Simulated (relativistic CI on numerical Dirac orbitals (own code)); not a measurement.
## Level scheme of Fm LXXXVII

Calculated at this level of theory: Dirac-Coulomb-Breit CI, KLI orbitals optimised for each configuration, model QED, unscaled Slater integrals (own radial code, finite nucleus).

Configuration list (outside the closed core [Ne]): 3s2.3p2, 3s2.3p.3d, 3s.3p3, 3s2.3d2, 3p4, 3s.3p2.3d, 3p2.3d2, 3s.3p.3d2, 3p3.3d, 3s2.3d.4s, 3s2.3d.4p, 3s2.3p.4s, 3s.3p.3d.4s, 3s2.3p.4p, 3p3.4s, 3s.3p.3d.4p, 3s2.3p.4d, 3p3.4p, 3s2.3p.4f, 3s.3p2.4s, 3p2.3d.4s, 3p2.3d.4p, 3s.3p2.4p, 3s.3p2.4d, 3s.3p2.4f, 3s2.4s2, 3s2.3p.5s, 3s2.4s.4p, 3s2.3p.5p, 3s2.3p.5d, 3s2.3p.5f, 3s2.4p2, 3s2.3p.5g, 3s.3p.4s2, 3s.3p.4s.4p, 3s.3p2.5s. Levels of other configurations are missing.

The lowest level is 3s2.3p2 3P_0, with 67 % of that term; Hund's rules for 3s2.3p2 give 3P with J = 0, in agreement.

```
No.  Configuration  Term  J   E (eV)    %  Next component (%)  Lifetime (s)        jj configuration (%)
  1        3s2.3p2    3P  0     0.00   67               33 1S                             3p1/2^2 (100)
  2        3s2.3p2    3P  1  1593.20  100                          4.37e-11           3p1/2 3p3/2 (100)
  3        3s2.3p2    1D  2  1605.45   66               34 3P      5.77e-10           3p1/2 3p3/2 (100)
  4         3s.3p3   3P°  2  1876.81   48              23 5S°      1.45e-11               3s 3p3/2 (97)
  5         3s.3p3   1P°  1  1908.64   22              21 3D°      1.58e-13               3s 3p3/2 (69)
  6      3s2.3p.3d   3F°  2  1914.72   73              19 1D°      3.81e-11            3p1/2 3d3/2 (97)
  7      3s2.3p.3d   3D°  1  1994.46   35              22 1P°      1.12e-14            3p1/2 3d3/2 (69)
  8      3s.3p2.3d    3D  1  2206.22   48               34 5F      7.67e-12      3s 3p1/2^2 3d3/2 (100)
  9      3s.3p2.3d    3D  2  2217.96   30               17 3F      7.62e-12      3s 3p1/2^2 3d3/2 (100)
 10      3s2.3p.3d   3P°  2  2269.88   47              35 3D°      5.96e-13            3p1/2 3d5/2 (99)
 11      3s2.3p.3d   3F°  3  2273.71   47              31 1F°      7.44e-13           3p1/2 3d5/2 (100)
 12      3s.3p2.3d    3D  3  2554.91   39               16 5D      7.18e-13      3s 3p1/2^2 3d5/2 (100)
 13      3s.3p2.3d    3D  2  2577.07   26               25 3F      6.75e-13      3s 3p1/2^2 3d5/2 (100)
 14        3s2.3p2    3P  2  3211.60   65               34 1D      9.97e-12                3p3/2^2 (99)
 15        3s2.3p2    1S  0  3241.62   67               32 3P      1.27e-11                3p3/2^2 (99)
 16         3s.3p3   3D°  2  3451.43   49              44 5S°      1.22e-13       3s 3p1/2 3p3/2^2 (94)
 17         3s.3p3   3D°  3  3481.12   94     3 3s2.3p.3d 3F°      1.79e-13       3s 3p1/2 3p3/2^2 (94)
 18         3s.3p3   3P°  0  3491.80   76    23 3s2.3p.3d 3P°      1.28e-13       3s 3p1/2 3p3/2^2 (76)
 19         3s.3p3   1D°  2  3509.67   44    21 3s2.3p.3d 3D°      6.01e-14       3s 3p1/2 3p3/2^2 (58)
 20         3s.3p3   3P°  1  3514.81   23    20 3s2.3p.3d 3P°      8.99e-14       3s 3p1/2 3p3/2^2 (66)
 21         3s.3p3   3P°  1  3538.70   35              26 3S°      1.74e-14       3s 3p1/2 3p3/2^2 (99)
 22      3s2.3p.3d   3F°  3  3565.45   48              38 1F°      2.64e-14            3p3/2 3d3/2 (95)
 23      3s2.3p.3d   3P°  0  3583.48   76       23 3s.3p3 3P°      1.60e-14            3p3/2 3d3/2 (76)
 24      3s2.3p.3d   3P°  1  3583.93   35              26 3D°      1.22e-14            3p3/2 3d3/2 (66)
 25         3s.3p3   1D°  2  3587.20   32    29 3s2.3p.3d 3D°      1.01e-14            3p3/2 3d3/2 (52)
 26      3s.3p2.3d    5F  2  3756.97   36               22 3F      6.70e-13   3s 3p1/2 3p3/2 3d3/2 (89)
 27      3s.3p2.3d    5D  0  3763.61   77               17 3P      3.21e-12   3s 3p1/2 3p3/2 3d3/2 (97)
 28      3s.3p2.3d    5D  1  3766.75   48               24 5F      9.10e-13  3s 3p1/2 3p3/2 3d3/2 (100)
 29      3s.3p2.3d    5F  3  3775.69   39               36 3F      7.90e-13   3s 3p1/2 3p3/2 3d3/2 (99)
 30      3s.3p2.3d    3G  4  3801.95   33               27 3F      6.36e-12   3s 3p1/2 3p3/2 3d3/2 (99)
```

Energies count from the lowest computed level; ° marks odd parity; lifetimes are radiative, by E1, M1, E2, M2 decay to levels of this space only. Filled j subshells are mostly left out of the jj labels.

The mean weight of the leading LS term, summed over parents, in these 30 levels is 51 %, and that of the leading jj configuration (from the same eigenvectors) 90 %, so jj coupling describes them better and the LS labels are nominal.

At this charge energies of transitions that change n are usually good to better than 1 %, and those within a shell (Δn = 0) to a few per cent.

LS names give the leading component of a level, which can be under half, so a name can repeat, a term be missing and a line seem to break the LS rules.

The calculation behind this needed 2.6 s (wall time) on one thread (processor not recorded).
